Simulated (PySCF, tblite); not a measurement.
Isomers of C7H10ClFO, one GFN2-xTB conformer each. Single-point energies are computed at PBE0/pcSseg-1 (PySCF, gas phase, no added dispersion term), electronic only.

```
                          SMILES  GFN2-xTB relative energy (kJ/mol)
     C[C@@]1(C(=O)Cl)CCC[C@@H]1F                                0.0
C[C@@H]1CC[C@@H](C(=O)Cl)[C@H]1F                                4.1
  C=C[C@@](C)(C(=O)Cl)[C@@H](C)F                              124.8
   C[C@@H]1CC[C@@](F)(C(=O)Cl)C1                                7.1
        C=C[C@](F)(C(=O)Cl)C(C)C                              135.1
```

Conformers: `[CH3:1][C@@:2]1([C:3](=[O:4])[Cl:5])[CH2:6][CH2:7][CH2:8][C@@H:9]1[F:10]` with C1–C2–C3–O4 116°, C1–C2–C6–C7 79°, C2–C6–C7–C8 31°, C6–C7–C8–C9 -10°, C7–C8–C9–F10 104°; `[CH3:1][C@@H:2]1[CH2:3][CH2:4][C@@H:5]([C:6](=[O:7])[Cl:8])[C@H:9]1[F:10]` with C4–C5–C6–O7 26°, C1–C2–C3–C4 -164°, C2–C3–C4–C5 29°, C3–C4–C5–C6 -123°, C4–C5–C9–F10 -143°; `[CH2:1]=[CH:2][C@@:3]([CH3:4])([C:5](=[O:6])[Cl:7])[C@@H:8]([CH3:9])[F:10]` with C1–C2–C3–C4 25°, C2–C3–C5–O6 137°, C2–C3–C8–C9 -54°; `[CH3:1][C@@H:2]1[CH2:3][CH2:4][C@@:5]([F:6])([C:7](=[O:8])[Cl:9])[CH2:10]1` with C4–C5–C7–O8 33°, C1–C2–C3–C4 -164°, C2–C3–C4–C5 34°, C3–C4–C5–F6 106°, C4–C5–C10–C2 -13°; `[CH2:1]=[CH:2][C@:3]([F:4])([C:5](=[O:6])[Cl:7])[CH:8]([CH3:9])[CH3:10]` with C1–C2–C3–F4 3°, C2–C3–C5–O6 -67°, C2–C3–C8–C9 -59°.

Problem. What does PBE0/pcSseg-1 give for the same structures?

Solution. 
```csv
SMILES,PBE0/pcSseg-1 E (Eh),PBE0/pcSseg-1 (kJ/mol),GFN2-xTB (kJ/mol),point group
C[C@@]1(C(=O)Cl)CCC[C@@H]1F,-907.32782,0.0,0.0,C1
C[C@@H]1CC[C@@](F)(C(=O)Cl)C1,-907.32715,1.8,7.1,C1
C[C@@H]1CC[C@@H](C(=O)Cl)[C@H]1F,-907.32667,3.0,4.1,C1
C=C[C@](F)(C(=O)Cl)C(C)C,-907.29352,90.1,135.1,C1
C=C[C@@](C)(C(=O)Cl)[C@@H](C)F,-907.29252,92.7,124.8,C1
```

Both levels put the same isomer lowest; measured from each level's own lowest isomer, the values differ by up to 45.0 kJ/mol (C=C[C@](F)(C(=O)Cl)C(C)C: 135.1 against 90.1). As drawn, the highest has a C=C bond outside aromatic rings, which the lowest lacks. Neighbours about 10 kJ/mol apart or less (C[C@@]1(C(=O)Cl)CCC[C@@H]1F and C[C@@H]1CC[C@@](F)(C(=O)Cl)C1; C[C@@H]1CC[C@@](F)(C(=O)Cl)C1 and C[C@@H]1CC[C@@H](C(=O)Cl)[C@H]1F; C=C[C@](F)(C(=O)Cl)C(C)C and C=C[C@@](C)(C(=O)Cl)[C@@H](C)F) can change places with a better method, another conformer or zero-point energy.

Problem. Which frontier levels, dipoles and rotational constants go with these structures?

Solution. 
```json
{"SMILES": "C[C@@]1(C(=O)Cl)CCC[C@@H]1F", "HOMO (eV, PBE0/pcSseg-1)": "-8.39", "LUMO (eV)": "-0.96", "dipole (D)": "4.32", "A, B, C (MHz)": "1854, 893.6, 821.5"}
{"SMILES": "C[C@@H]1CC[C@@](F)(C(=O)Cl)C1", "HOMO (eV, PBE0/pcSseg-1)": "-8.51", "LUMO (eV)": "-1.24", "dipole (D)": "3.00", "A, B, C (MHz)": "2118, 691.6, 687.5"}
{"SMILES": "C[C@@H]1CC[C@@H](C(=O)Cl)[C@H]1F", "HOMO (eV, PBE0/pcSseg-1)": "-8.48", "LUMO (eV)": "-1.06", "dipole (D)": "4.05", "A, B, C (MHz)": "2065, 777.1, 656.9"}
{"SMILES": "C=C[C@](F)(C(=O)Cl)C(C)C", "HOMO (eV, PBE0/pcSseg-1)": "-8.07", "LUMO (eV)": "-1.41", "dipole (D)": "2.60", "A, B, C (MHz)": "1436, 975.1, 791.2"}
{"SMILES": "C=C[C@@](C)(C(=O)Cl)[C@@H](C)F", "HOMO (eV, PBE0/pcSseg-1)": "-7.97", "LUMO (eV)": "-1.24", "dipole (D)": "1.45", "A, B, C (MHz)": "1564, 917.0, 744.9"}
```

Problem. What happens when harmonic zero-point energies from GFN2-xTB frequencies are added?

Solution. 
| SMILES | ZPE (kJ/mol) | electronic (kJ/mol) | with ZPE (kJ/mol) |
| --- | --- | --- | --- |
| C[C@@]1(C(=O)Cl)CCC[C@@H]1F | 415.6 | 0.0 | 0.0 |
| C[C@@H]1CC[C@@](F)(C(=O)Cl)C1 | 415.0 | 1.8 | 1.1 |
| C[C@@H]1CC[C@@H](C(=O)Cl)[C@H]1F | 416.1 | 3.0 | 3.6 |
| C=C[C@](F)(C(=O)Cl)C(C)C | 404.0 | 90.1 | 78.4 |
| C=C[C@@](C)(C(=O)Cl)[C@@H](C)F | 404.4 | 92.7 | 81.5 |

The zero-point energies span 12.1 kJ/mol. The order is unchanged.

Wall times with 20 atoms in the input, where recorded: PBE0/pcSseg-1 NMR shielding in PySCF (5 runs), 46 to 93 s each. They ran on one thread of various Arm Neoverse and Intel Xeon processors (where recorded). The times give a sense of scale. Some hosts were shared with other jobs.
